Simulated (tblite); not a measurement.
Species: C7H14Ge.
Structure used (GFN2-xTB), in Å, numbered top down from 1:
```
atom  x, y, z in Å
C1     2.6856    0.1563   -0.2355
C2     1.8079   -0.1472    0.9885
C3     0.5930    0.4803    0.2764
C4    -0.5586   -0.4711    0.0029
C5    -1.3105   -0.8679    1.2989
Ge6   -3.0074   -0.1302    0.5819
C7    -1.6723    0.1855   -0.8518
C8     1.4831    0.8026   -0.9406
H9     3.5115    0.8371   -0.0393
H10    3.0771   -0.7272   -0.7364
H11    1.6920   -1.2067    1.2092
H12    2.1133    0.3654    1.8986
H13    0.2065    1.3707    0.7796
H14   -0.1617   -1.3576   -0.4982
H15   -0.9047   -0.3697    2.1775
H16   -1.2892   -1.9396    1.4877
H17   -4.1395   -1.0901    0.3017
H18   -3.6185    1.0672    1.2721
H19   -1.8417   -0.3330   -1.7935
H20   -1.4527    1.2262   -1.0828
H21    1.6007    1.8648   -1.1460
H22    1.1758    0.3035   -1.8578
```

Calculated harmonic vibrations of the isolated species, GFN2-xTB (tblite), most abundant isotopes, no scaling. Errors from tens to a few hundred cm⁻¹ against measured bands are possible. Modes of hydrogen on germanium can be 10 to 20 % off. One conformer, not necessarily the lowest. The optimisation stopped once no atom felt more than 0.01 eV/Å.

Lowest wavenumbers of the output (negative numbers stand for imaginary wavenumbers):
```
mode    cm-1
  1     -53.9
  2     -25.2
  3      74.8
  4     174.1
  5     258.4
  6     317.2
  7     367.0
  8     433.4
  9     444.3
 10     486.8
 11     568.3
 12     606.7
 13     700.3
 14     720.1
 15     742.2
```

**Question.** Is this structure a minimum?

**Answer.** Not by this Hessian. 2 modes are imaginary beyond 20i (54i and 25i cm⁻¹), so at this level the point lies at or near a saddle of order 2. The curvature is small, so loose convergence or finite differences may be the whole cause.

**Question.** Which atoms move in the imaginary modes?

**Answer.** 54i: C5 (sp3 carbon bound to germanium) 15 %, C7 (sp3 carbon bound to germanium) 15 %, Ge6 (germanium bonded to 2 C and 2 H) 14 %; 25i: C1 (four-membered-ring carbon) 32 %, H10 (methylene hydrogen) 14 %, H9 (methylene hydrogen) 13 %. These are shares of the mass-weighted motion.

**Question.** What is the remedy?

**Answer.** Step along such a mode in both directions, optimise again with tighter thresholds and repeat the frequencies. The zero-point energy of this point (116.2 kcal/mol) counts the 58 real modes alone, and thermal corrections from it aren't those of a minimum.

The GFN2-xTB harmonic vibrations run behind this (22 atoms in its input) took 2.5 s of wall time on one thread of Intel Xeon at 2.5 GHz, with a peak memory of 0.18 GiB. The host was shared with other jobs, which can slow a run.
